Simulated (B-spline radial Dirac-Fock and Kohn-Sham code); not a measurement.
# X-ray form factors of neptunium in several charge states

Method: Dirac-Fock orbitals of the configuration average with a finite nucleus. Computed with a radial finite-basis atomic code.

Configurations: Np⁷⁴⁺ [Ar] 3d1; Np⁷⁶⁺ [Ne] 3s2 3p5; Np⁷⁸⁺ [Ne] 3s2 3p3; Np⁸⁵⁺ [He] 2s2 2p4; Np⁸⁶⁺ [He] 2s2 2p3. The first column is f₀ of Np⁷⁴⁺, the others are differences from it.

| s (Å⁻¹) | Np⁷⁴⁺ | Δ Np⁷⁶⁺ | Δ Np⁷⁸⁺ | Δ Np⁸⁵⁺ | Δ Np⁸⁶⁺ |
| --- | --- | --- | --- | --- | --- |
| 0 | 19.000 | -2.000 | -4.000 | -11.000 | -12.000 |
| 0.05 | 18.996 | -1.999 | -3.998 | -10.996 | -11.996 |
| 0.1 | 18.984 | -1.997 | -3.993 | -10.985 | -11.985 |
| 0.15 | 18.963 | -1.993 | -3.985 | -10.966 | -11.966 |
| 0.2 | 18.934 | -1.987 | -3.974 | -10.940 | -11.939 |
| 0.25 | 18.898 | -1.980 | -3.959 | -10.907 | -11.905 |
| 0.3 | 18.853 | -1.972 | -3.942 | -10.866 | -11.864 |
| 0.35 | 18.800 | -1.962 | -3.921 | -10.818 | -11.815 |
| 0.4 | 18.740 | -1.950 | -3.897 | -10.763 | -11.760 |
| 0.45 | 18.671 | -1.937 | -3.870 | -10.701 | -11.697 |
| 0.5 | 18.596 | -1.922 | -3.840 | -10.633 | -11.627 |
| 0.6 | 18.422 | -1.889 | -3.771 | -10.475 | -11.467 |
| 0.7 | 18.220 | -1.851 | -3.692 | -10.292 | -11.281 |
| 0.8 | 17.991 | -1.807 | -3.602 | -10.086 | -11.070 |
| 0.9 | 17.737 | -1.759 | -3.503 | -9.857 | -10.837 |
| 1 | 17.461 | -1.707 | -3.395 | -9.607 | -10.583 |
| 1.1 | 17.163 | -1.650 | -3.279 | -9.340 | -10.311 |
| 1.2 | 16.845 | -1.591 | -3.157 | -9.056 | -10.021 |
| 1.4 | 16.163 | -1.464 | -2.895 | -8.447 | -9.401 |
| 1.6 | 15.432 | -1.329 | -2.619 | -7.800 | -8.740 |
